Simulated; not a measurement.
Values are calculated unless marked as measured or tabulated.
All-electron atom: Be IV in 1s0.75 2p0.25 (fractional occupations, a model configuration).

Code: a radial shooting solver on a logarithmic mesh with Libxc functionals. Model: scalar-relativistic Kohn-Sham, exchange-only B88, spin-polarised, spherical densities, finite nucleus; open shells are filled with parallel spins first; Fermi nuclear charge, rms radius 2.519 fm.

Energy parts (eV):
total: -178.103
kinetic: 178.178
electron-nucleus: -354.968
Hartree: 24.427
exchange: -25.741

Orbitals (lengths in bohr, moments of r in powers of bohr):
orbital  occ.  eigenvalue (eV)     <r>   <1/r>   <r^2>    <r^4>
1s up    0.75        -200.3377  0.3725   4.042  0.1857  0.08752
2p up    0.25         -40.5334   1.373  0.9181   2.276    9.840

The highest occupied level is 2p up at -40.533 eV. The spin density at the nucleus is 15.97 e/bohr^3 (1s 15.97). The density falls to 0.001 e/bohr^3 at r = 2.14 bohr. Spin moment in Bohr magnetons: 1.

Time and hardware: the run behind this took 0.06 s on one thread (processor not recorded).
